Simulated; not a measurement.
Species: Hg I. Configuration: [Hg]. Calculated with a radial shooting solver on a logarithmic mesh with Libxc functionals: scalar-relativistic Kohn-Sham, TASK exchange with Perdew-Wang LDA correlation, spin-polarised, spherical densities, finite nucleus; meta-GGA in the generalised Kohn-Sham scheme; Fermi nuclear charge, rms radius 5.4648 fm.

Radial electron density D(r) = 4 pi r^2 rho(r):

r (bohr),D(r) (e/bohr)
0.001141,13.33
0.001328,16.56
0.001546,20.47
0.0018,25.15
0.002095,30.68
0.002439,37.15
0.002839,44.56
0.003305,52.89
0.003817,61.51
0.004444,71.14
0.005173,80.97
0.006023,90.44
0.007011,98.91
0.008162,105.6
0.009502,109.9
0.01106,111.3
0.01278,109.9
0.01487,106.3
0.01731,101.9
0.02016,98.86
0.02347,99.48
0.02732,105.5
0.0318,117.0
0.03702,131.5
0.04276,143.9
0.04978,150.5
0.05795,147.3
0.06746,135.9
0.07853,123.0
0.09143,117.2
0.1064,122.9
0.1239,134.7
0.1431,140.4
0.1666,131.0
0.1939,107.8
0.2258,85.20
0.2628,77.33
0.306,84.22
0.3562,92.09
0.4147,87.56
0.4789,71.00
0.5575,49.79
0.6491,34.16
0.7556,26.45
0.8797,23.10
1.024,20.09
1.192,16.07
1.388,11.75
1.603,8.226
1.866,5.454
2.172,3.531
2.529,2.203
2.944,1.284
3.427,0.6749
3.99,0.3095
4.645,0.1211
5.364,0.04250
6.245,0.01171
7.27,0.002594
8.464,0.0004436

D(r) has 4 maxima, at r = 0.0110, 0.0514, 0.142, 0.368 bohr, and minima at 0.0213, 0.0914, 0.261 bohr, inside which lie 1.88, 11.00, 30.02 electrons.

Time and hardware: the run behind this took 0.41 s of wall time on one thread of Arm Neoverse N1. The host was shared with other jobs.
